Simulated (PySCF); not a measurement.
A geometry optimisation on `FP(F)Br` (PF2Br).

Computed with PBE0-D3(BJ)/def2-SVP geometry optimisation, gas phase (PySCF 2.14.0). Start geometry: GFN2-xTB. The command runs a driver script over a list of jobs; the input below is this job's line of settings and its coordinates in Å.

Command:
```bash
OMP_NUM_THREADS=1 python probes_run.py task.json out
```

Input:
```
{"job": {"xc": "PBE0", "basis": "def2-SVP", "d3": "d3bj", "grid": 1, "kind": "geom"}, "charge": 0, "multiplicity": 1}
F     -0.826279     1.168594    -0.202954
P     -0.163981    -0.002868     0.672715
F     -0.826873    -1.164104    -0.216184
Br     1.827367     0.003151    -0.276431
```

Output:
```
step   0  E = -3114.07519000  max force = 0.014726
step   1  E = -3114.07437532  max force = 0.032646
step   2  E = -3114.07598155  max force = 0.015468
step   3  E = -3114.07640797  max force = 0.000900
step   4  E = -3114.07641084  max force = 0.000460
step   5  E = -3114.07641399  max force = 0.000246
optimisation converged
```

Energies in Eh; «max force» is the largest Cartesian gradient component in Eh/bohr.

Task: Give the first gradient maximum in eV/Å.

Result: With 1 Eh/bohr = 51.422 eV/Å, 0.757 eV/Å.

Task: At which steps does the energy rise by more than 1e-5 Eh?

Result: At step 1 (+0.81 mEh).

Main results: final energy -3114.07641 Eh after 5 steps; dipole 1.15 D.

Task: Give the final coordinates.

Result: 0.034 Å rms from the input after alignment:
```
atom  x, y, z in Å
F1    -0.6050   -0.3696   -1.2876
P2    -0.5007    0.4390    0.0887
F3    -0.5875   -0.8216    1.0699
Br4    1.7024    0.7660    0.1298
```

The run took 11 s of wall time on Arm Neoverse V2, one thread, shared host with 96 logical CPUs at a one-minute load of 69, and the process peaked at 0.37 GiB of memory.
Labels such as C1 count atoms from 1, the log's own numbers from 0.
